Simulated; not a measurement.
Relaxation of InH3 (start shape: pyramidal, angles summing to 284°). Method: Hartree-Fock/def2-TZVP with def2 ECPs, restricted.

Input:
```yaml
crystal:
  periodic: [false, false, false]
  atoms:
    - { symbol: In, position_ang: [0.0, 0.0, 0.6706] }
    - { symbol: H, position_ang: [1.431, 0.0, -0.2235] }
    - { symbol: H, position_ang: [-0.7155, 1.2393, -0.2235] }
    - { symbol: H, position_ang: [-0.7155, -1.2393, -0.2235] }
basis:
  gaussian: { orbitals: def2-TZVP }
hamiltonian:
  xc: hf
magnetization:
  spin_polarized: false
relax:
  f_tol: 0.004
  max_steps: 150
  escape_saddle: false
```

Output:

```
[...]
integrals: 0.02 GiB planned
694 factors; integrals over basis functions are off by at most 3.0e-4 eV
mean field: 0.11 GiB planned
mean field evaluation 1: about -5191.9199 eV, gradient 1.9e1 eV
mean field evaluation 2: about -5191.9204 eV, gradient 1.9e1 eV
mean field evaluation 4: about -5192.7531 eV, gradient 1.3e0 eV
mean field evaluation 8: about -5192.7639 eV, gradient 9.9e-3 eV
mean field -5192.76387570 eV, -190.8305526500 hartree, gradient 2.4e-5 eV, S^2 0.000000; 0 other end points of the search recorded, 0 dependent functions left out
the calculation of the forces begins
reference -5192.76387570 eV, -190.8305526500 hartree; 12, 12 occupied and 56, 56 virtual orbitals, 694 factors
relax step   1: F+E_penalty+E_count = -5192.76387570 eV  Δ(F+E_penalty+E_count) = +0.000e0 eV  max|allowed force component| = 2.294e0 eV/Å  Δτ_max = 0.0000 Å  (27 SCF iters, accepted)
these checks for a lower state are left out or cut short: starts, cluster_reference, orbital_swaps, neighbouring_geometries, increment
integrals: 0.02 GiB planned
694 factors; integrals over basis functions are off by at most 3.0e-4 eV
mean field: 0.11 GiB planned
mean field evaluation 16: about -5194.0744 eV, gradient 1.6e-5 eV
mean field -5194.07436006 eV, -190.8787120622 hartree, gradient 4.5e-5 eV, S^2 0.000000; 0 other end points of the search recorded, 0 dependent functions left out
the calculation of the forces begins
reference -5194.07436006 eV, -190.8787120622 hartree; 12, 12 occupied and 56, 56 virtual orbitals, 694 factors
relax step   2: F+E_penalty+E_count = -5194.07436006 eV  Δ(F+E_penalty+E_count) = -1.310e0 eV  max|allowed force component| = 2.432e0 eV/Å  Δτ_max = 0.1978 Å  (27 SCF iters, accepted)
these checks for a lower state are left out or cut short: starts, cluster_reference, orbital_swaps, neighbouring_geometries, increment
integrals: 0.02 GiB planned
694 factors; integrals over basis functions are off by at most 3.0e-4 eV
mean field: 0.11 GiB planned
mean field -5194.71889460 eV, -190.9023982695 hartree, gradient 4.8e-5 eV, S^2 0.000000; 0 other end points of the search recorded, 0 dependent functions left out
the calculation of the forces begins
reference -5194.71889460 eV, -190.9023982695 hartree; 12, 12 occupied and 56, 56 virtual orbitals, 694 factors
relax step   3: F+E_penalty+E_count = -5194.71889460 eV  Δ(F+E_penalty+E_count) = -6.445e-1 eV  max|allowed force component| = 1.627e0 eV/Å  Δτ_max = 0.1966 Å  (20 SCF iters, accepted)
these checks for a lower state are left out or cut short: starts, cluster_reference, orbital_swaps, neighbouring_geometries, increment
integrals: 0.02 GiB planned
694 factors; integrals over basis functions are off by at most 3.1e-4 eV
mean field: 0.11 GiB planned
mean field -5195.00121935 eV, -190.9127735129 hartree, gradient 5.2e-5 eV, S^2 0.000000; 0 other end points of the search recorded, 0 dependent functions left out
the calculation of the forces begins
reference -5195.00121935 eV, -190.9127735129 hartree; 12, 12 occupied and 56, 56 virtual orbitals, 694 factors
relax step   4: F+E_penalty+E_count = -5195.00121935 eV  Δ(F+E_penalty+E_count) = -2.823e-1 eV  max|allowed force component| = 4.589e-1 eV/Å  Δτ_max = 0.2000 Å  (19 SCF iters, accepted)
these checks for a lower state are left out or cut short: starts, cluster_reference, orbital_swaps, neighbouring_geometries, increment
integrals: 0.02 GiB planned
694 factors; integrals over basis functions are off by at most 3.1e-4 eV
mean field: 0.11 GiB planned
mean field evaluation 32: about -5195.0244 eV, gradient 5.9e-3 eV
mean field -5195.02445360 eV, -190.9136273557 hartree, gradient 4.2e-5 eV, S^2 0.000000; 0 other end points of the search recorded, 0 dependent functions left out
the calculation of the forces begins
reference -5195.02445360 eV, -190.9136273557 hartree; 12, 12 occupied and 56, 56 virtual orbitals, 694 factors
relax step   5: F+E_penalty+E_count = -5195.02445360 eV  Δ(F+E_penalty+E_count) = -2.323e-2 eV  max|allowed force component| = 6.944e-3 eV/Å  Δτ_max = 0.0750 Å  (20 SCF iters, accepted)
these checks for a lower state are left out or cut short: starts, cluster_reference, orbital_swaps, neighbouring_geometries, increment
integrals: 0.02 GiB planned
694 factors; integrals over basis functions are off by at most 3.1e-4 eV
mean field: 0.11 GiB planned
mean field -5195.02446119 eV, -190.9136276346 hartree, gradient 2.5e-5 eV, S^2 0.000000; 0 other end points of the search recorded, 0 dependent functions left out
the calculation of the forces begins
reference -5195.02446119 eV, -190.9136276346 hartree; 12, 12 occupied and 56, 56 virtual orbitals, 694 factors
relax step   6: F+E_penalty+E_count = -5195.02446119 eV  Δ(F+E_penalty+E_count) = -7.589e-6 eV  max|allowed force component| = 2.125e-3 eV/Å  Δτ_max = 0.0011 Å  (15 SCF iters, accepted)
integrals: 0.02 GiB planned
694 factors; integrals over basis functions are off by at most 3.1e-4 eV
mean field: 0.11 GiB planned
mean field -5195.02446119 eV, -190.9136276346 hartree, gradient 2.5e-5 eV, S^2 0.000000; 1 other end points of the search recorded, 0 dependent functions left out
the calculation of the forces begins
reference -5195.02446119 eV, -190.9136276346 hartree; 12, 12 occupied and 56, 56 virtual orbitals, 694 factors
Total energy: -5195.02446119 eV, -190.9136276346 hartree
Atom 0 at    -0.000000     0.000000     0.000038 Å, force    -0.000000    -0.000000    -0.000076 eV/Å
Atom 1 at     1.734855    -0.000000     0.000018 Å, force     0.002125    -0.000000     0.000025 eV/Å
Atom 2 at    -0.867428     1.502429     0.000022 Å, force    -0.001063     0.001840     0.000025 eV/Å
Atom 3 at    -0.867428    -1.502429     0.000022 Å, force    -0.001063    -0.001840     0.000025 eV/Å
Dipole moment:    -0.000000    -0.000000     0.000017 e Å
```

Vibrations at the relaxed geometry, end of the output:

```
integrals: 0.02 GiB planned
694 factors; integrals over basis functions are off by at most 3.7e-4 eV
mean field: 0.11 GiB planned
mean field -5195.02445970 eV, -190.9136275799 hartree, gradient 2.3e-6 eV, S^2 0.000000; 0 other end points of the search recorded, 0 dependent functions left out
the calculation of the forces begins
reference -5195.02445970 eV, -190.9136275799 hartree; 12, 12 occupied and 56, 56 virtual orbitals, 694 factors
Total energy: -5195.02446222 eV, -190.9136276725 hartree
Atom 0 at     0.000000     0.000000     0.000038 Å, force    -0.000000    -0.000000    -0.000078 eV/Å
Atom 1 at     1.734855     0.000000     0.000018 Å, force     0.002124    -0.000000     0.000026 eV/Å
Atom 2 at    -0.867428     1.502429     0.000022 Å, force    -0.001062     0.001840     0.000026 eV/Å
Atom 3 at    -0.867428    -1.502429     0.000022 Å, force    -0.001062    -0.001840     0.000026 eV/Å
Dipole moment:     0.000000     0.000000     0.000017 e Å
Vibrations: 643.21 656.56 656.56 1853.98 1853.98 1889.02 cm⁻¹, zero-point energy 0.468246 eV
```

Outcome: the intended bonds are there, in a shape that is trigonal planar; minimum. Bonds are judged by distance (1.2 times the sum of covalent radii, 1.32 for bridging hydrogen, 1.5 where pieces are held stiffly; atoms across a flat four-ring of two O, N, S or halogen bridges, and doubly bridged s-block atoms, are not joined).
